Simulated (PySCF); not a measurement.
## Telling isomers of C5H12O2Si apart by NMR

Single conformer, non-relativistic Hamiltonian, averaged over atoms made equivalent by symmetry, fast rotation or ring inversion, in vacuum. Shieldings: GIAO PBE0/pcSseg-1; GFN2-xTB structure; PySCF 2.14.

δ = σ(ref) − σ, references computed at the same level: TMS for ¹H (σ = 31.72 ppm), ¹³C (σ = 186.93 ppm). Where no couplings were computed, multiplicities follow the n + 1 count of equivalent neighbours, and m marks all less simple cases (inequivalent or close neighbours, rings, F or P nearby). Shifts are as computed. Against solution values, carbons near 30 ppm lie about +3 ppm off and those near 130 ppm about +5 ppm. Of 1211 compounds with measured shifts, 218 miss one by over three times the rms of a fit or turn the order of signals round; such compounds aren't used in these exercises. OH and NH positions are gas-phase values without hydrogen bonding to other molecules.

(1) Tabulate the signals of `CO[SiH](OC)C1CC1`, `CC/C=C\CO[SiH2]O`, `CC[SiH]1OCCCO1` and their relative energies.

(2) What is the quickest way to tell CC/C=C\CO[SiH2]O from CC[SiH]1OCCCO1?

(3) What is the quickest way to tell CO[SiH](OC)C1CC1 from CC[SiH]1OCCCO1?

(4) What is the quickest way to tell CO[SiH](OC)C1CC1 from CC/C=C\CO[SiH2]O?

## Answers

(1) 
```json
{"SMILES": "CO[SiH](OC)C1CC1", "carbon types": "1×CH 2×CH2 2×CH3", "δC": "51.7, 2.1, -3.4", "δH": "4.94 (d, 1H), 3.84 (s, 6H), 0.45 (m, 2H), 0.40 (m, 2H), -0.48 (m, 1H)", "E rel. (kcal/mol)": "28.9"}
{"SMILES": "CC/C=C\\CO[SiH2]O", "carbon types": "2×CH 2×CH2 1×CH3", "δC": "139.9, 137.9, 61.3, 26.4, 15.7", "δH": "5.88 (m, 1H), 5.86 (m, 1H), 4.98 (s, 2H), 4.78 (d, 2H), 1.90 (m, 2H), 1.51 (br s, 1H), 1.00 (t, 3H)", "E rel. (kcal/mol)": "24.6"}
{"SMILES": "CC[SiH]1OCCCO1", "carbon types": "4×CH2 1×CH3", "δC": "67.3, 36.7, 10.4, 7.0", "δH": "5.07 (m, 1H), 4.42 (m, 2H), 4.19 (m, 2H), 2.20 (m, 1H), 1.28 (m, 1H), 1.09 (t, 3H), 0.40 (m, 2H)", "E rel. (kcal/mol)": "0.0"}
```

Energies are electronic energies at PBE0/pcSseg-1 on these geometries, without zero-point or thermal terms, each for the one conformer computed, which needn't be the lowest.

(2) Count the carbon signals: 5 against 4. The first has an alkene CH at 139.9 ppm, the second an sp3 CH2 bonded to Si at 10.4 ppm. Their most deshielded carbons lie at 139.9 and 67.3 ppm. In the proton spectra the most deshielded non-exchanging signals are 5.88 (m, 1H) and 5.07 (m, 1H).

(3) Count the carbon signals: 3 against 4. The first has a three-membered-ring carbon (CH) at -3.4 ppm, the second an sp3 CH2 bonded to O at 67.3 ppm. Their most deshielded carbons lie at 51.7 and 67.3 ppm.

(4) Count the carbon signals: 3 against 5. The first has a three-membered-ring carbon (CH) at -3.4 ppm, the second an alkene CH at 139.9 ppm. Their most deshielded carbons lie at 51.7 and 139.9 ppm. In the proton spectra the most deshielded non-exchanging signals are 4.94 (d, 1H) and 5.88 (m, 1H).

Run times: 3 timed runs behind this (PBE0/pcSseg-1 NMR shielding; inputs of 20 atoms) took 51 s to 2.7 min of wall time each, on one thread of various Arm Neoverse and Intel Xeon processors. The hosts were shared with other jobs.
